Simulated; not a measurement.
Basis-set series for C2H4GaIO (`[I][GaH][CH]1CO1`). Charge 0, multiplicity 1. I: def2 effective core potential. The geometry is a stationary point of PBE0-D4/def2-TZVP. It is one conformer, not always the lowest.

| functional | basis | functions | energy (Eh) | HOMO (eV) | LUMO (eV) |
| --- | --- | --- | --- | --- | --- |
| PBE0-D4 | def2-SVP | 120 | -2375.62422 | -7.30 | -1.84 |
| PBE0-D4 | def2-TZVPP | 247 | -2376.05674 | -7.37 | -1.87 |
| ωB97M-V | def2-SVP | 120 | -2375.84423 | -9.42 | -0.13 |
| ωB97M-V | def2-TZVPP | 247 | -2376.28223 | -9.51 | -0.18 |

(1) Give the rows for def2-QZVPP. (Best estimate.)

Answers

(1) Computed: 
```json
{"functional": "PBE0-D4", "basis": "def2-QZVPP", "functions": "462", "energy (Eh)": "-2376.10955", "HOMO (eV)": "-7.38", "LUMO (eV)": "-1.89"}
{"functional": "ωB97M-V", "basis": "def2-QZVPP", "functions": "462", "energy (Eh)": "-2376.33333", "HOMO (eV)": "-9.53", "LUMO (eV)": "-0.29"}
```

Scalar relativity is left out up to krypton.

Wall times of runs on this molecule (9 atoms): PBE0-D4/def2-SVP single point, 1.8 s; PBE0-D4/def2-TZVP vibrational analysis, 3.2 min. They ran on 4 threads of Arm Neoverse V1. The hosts were shared, so the times are rough. The program was a development build.
